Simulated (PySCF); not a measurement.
**Radial density of Th(85+) (thorium, charge +85)**

MN15, [He] 2s2 2p1, 2P determinant. Calculation: PySCF 2.14, in an even-tempered Gaussian basis (18 s from 71 bohr⁻², ratio 2.2; 13 p from 93 bohr⁻², ratio 2.2; 5 d from 340 bohr⁻², ratio 2.4; 5 f from 510 bohr⁻², ratio 2.4; 4 g from 760 bohr⁻², ratio 2.4); the spin-free X2C one-electron Hamiltonian (Gaussian nucleus).

```json
{"r (bohr)": "0.0120", "4πr²ρ (e/bohr)": "104.1", "4πr²(ρα − ρβ)": "3.1941"}
{"r (bohr)": "0.0201", "4πr²ρ (e/bohr)": "56.01", "4πr²(ρα − ρβ)": "9.4604"}
{"r (bohr)": "0.0339", "4πr²ρ (e/bohr)": "50.09", "4πr²(ρα − ρβ)": "17.2491"}
{"r (bohr)": "0.0570", "4πr²ρ (e/bohr)": "48.93", "4πr²(ρα − ρβ)": "14.1342"}
{"r (bohr)": "0.0958", "4πr²ρ (e/bohr)": "10.65", "4πr²(ρα − ρβ)": "3.0103"}
{"r (bohr)": "0.161", "4πr²ρ (e/bohr)": "0.1853", "4πr²(ρα − ρβ)": "0.0604"}
{"r (bohr)": "0.271", "4πr²ρ (e/bohr)": "7.154e-05", "4πr²(ρα − ρβ)": "0.0000"}
```

Densities and radii are taken from the X2C orbitals without a picture-change correction, which distorts them close to the nucleus.

Spin-orbit coupling, absent here, splits the open shell strongly.
